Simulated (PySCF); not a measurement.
Several compounds and their computed core spectra got separated.

The calculation used delta-SCF UKS SCAN, pcX-2 on the ionised atom, pcseg-1 elsewhere, spin-free X2C in PySCF. Geometries: PBE0-D3(BJ)/def2-SVP; isolated species, one conformer each.

Line lists (1s up to Mg, 2p3/2 beyond, nothing for Br; areas count atoms within a level, one atom standing for each set equivalent by bonding):
1. C 1s: 290.52 eV; Si 2p3/2: 106.53 (area 1), 107.25 (area 1) eV
2. C 1s: 294.26 (area 1), 294.96 (area 1), 295.75 (area 1), 296.09 (area 1), 296.90 (area 1), 296.95 (area 1), 297.05 (area 1) eV; N 1s: 412.55 eV; Cl 2p3/2: 210.75 eV
3. C 1s: 290.23 (area 1), 290.71 (area 2) eV; Si 2p3/2: 106.34 (area 1), 106.57 (area 2) eV; P 2p3/2: 135.23 eV

Structures:
A. `[SiH2]([SiH2]C)Br`
B. `[SiH3]P([SiH3])[SiH2]C1CC1`
C. `CCc1cc[nH+]cc1Cl`

Match each list to its structure.

- 1 = A: no other candidate has this set of levels. C 1s: 290.52 Si-methyl carbon; Si 2p3/2: 106.53 SiH2 silicon, 107.25 SiH2 silicon.
- 2 = C: no other candidate has this set of levels. C 1s: 294.26 methyl carbon, 294.96 benzylic-type carbon, 295.75 aromatic CH carbon, 296.09 substituted aromatic carbon, 296.90 aromatic CH next to a ring nitrogen, 296.95 aromatic CH next to a ring nitrogen, 297.05 aromatic C–Cl carbon; N 1s: 412.55 pyridinium-type nitrogen; Cl 2p3/2: 210.75 aryl chlorine.
- 3 = B: no other candidate has this set of levels. C 1s: 290.23 sp3 carbon bound to silicon, 290.71 three-membered-ring carbon (×2); Si 2p3/2: 106.34 SiH2 silicon, 106.57 SiH3 silicon (×2); P 2p3/2: 135.23 three-coordinate phosphorus.

2p3/2 and 2p1/2 are the ΔSCF energy of one spin-free 2p hole plus the eigenvalues of a spin–orbit and ligand-field matrix of the shell. 1 of these hole states is spin-contaminated (⟨S²⟩ 0.85, against 0.75; counted from 0.85) and less certain.

Timing: 3 timed runs behind this (inputs of 11 to 20 atoms) needed 33 s to 2.4 min of wall time each, on one thread of Intel Xeon 6975P-C (where recorded). Some hosts were shared with other jobs, which can slow a run.
